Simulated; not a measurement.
Reactions of CH₅AlOS, SMILES `C[S][AlH][OH]`.

Gas-phase electronic energies from the program, PBE0-D4/def2-TZVP geometries. CBS: MP2 limit from def2 TZ/QZ plus the TZ coupled-cluster correction, frozen cores. This one scheme is used for every species. Double bonds are as drawn, so ΔE can hold a change between cis and trans. Functionals use def2-TZVPP. For Ga, Ge, Se outer-core shells are correlated without core-valence functions, which leaves a few kJ/mol of doubt a bond. Scalar relativity is left out up to krypton. Each species was taken in one conformer, which may not be the lowest. Close contacts that the SMILES don't draw, and that count in the energies: Ga···Cl 2.52 Å in `B[CH](Cl)[GaH2]`; Cl···B 2.10 Å in `B[CH](Cl)[GaH][OH]`.

| reaction | r2SCAN-D4 (kJ/mol) |
| --- | --- |
| `C[S][AlH][OH]` + `CCB[SeH]` → `[OH][AlH][BH][SeH]` + `CCSC` | 166 |
| `C[S][AlH][OH]` + `BCC(N)F` → `[BH2][AlH][S]C` + `NC(F)CO` | 252 |
| `C[S][AlH][OH]` + `O[SiH3]` → `[OH][AlH][SiH2]O` + CH₃SH | 122 |
| `C[S][AlH][OH]` + `[CH3][GeH2][Cl]` → `[CH3][AlH][OH]` + `C[S][GeH2][Cl]` | 49 |
| `C[S][AlH][OH]` + `B[CH](Cl)[GaH2]` → `C[S][AlH2]` + `B[CH](Cl)[GaH][OH]` | 114 |
| `C[S][AlH][OH]` + `F/C=[CH]/[AlH2]` → `[OH][AlH]/[CH]=C/F` + `C[S][AlH2]` | -6 |
| `C[S][AlH][OH]` + `C[SiH3]` → `C[SiH2][AlH][OH]` + CH₃SH | 113 |
| `C[S][AlH][OH]` + CH₃NH₂ → `C[NH][AlH][OH]` + CH₃SH | 21 |
| `C[S][AlH][OH]` + BH₃ → `[BH2][AlH][S]C` + H₂O | 163 |
| `C[S][AlH][OH]` + `[SiH3]OCCCl` → `C[S][AlH][Cl]` + `OCCO[SiH3]` | -13 |

Problem. Give the CCSD(T)/CBS values in the same order. (An estimate is asked.)

Solution. Computed: 161, 253, 124, 53, 107, -5, 112, 20, 161, -8 kJ/mol.

Largest T1 diagnostic: 0.014, for `[OH][AlH][BH][SeH]`.

Wall times of runs on species here (3 to 13 atoms): PBE0-D4/def2-TZVPP single point (27 runs), 0.2 to 13 s each; PBE0-D4/def2-TZVP vibrational analysis (23 runs), 0.8 s to 4.1 min each. They ran on 2 to 4 threads of various AMD EPYC, Arm Neoverse and Intel Xeon processors (where recorded). Some hosts were shared, and the program was a development build.
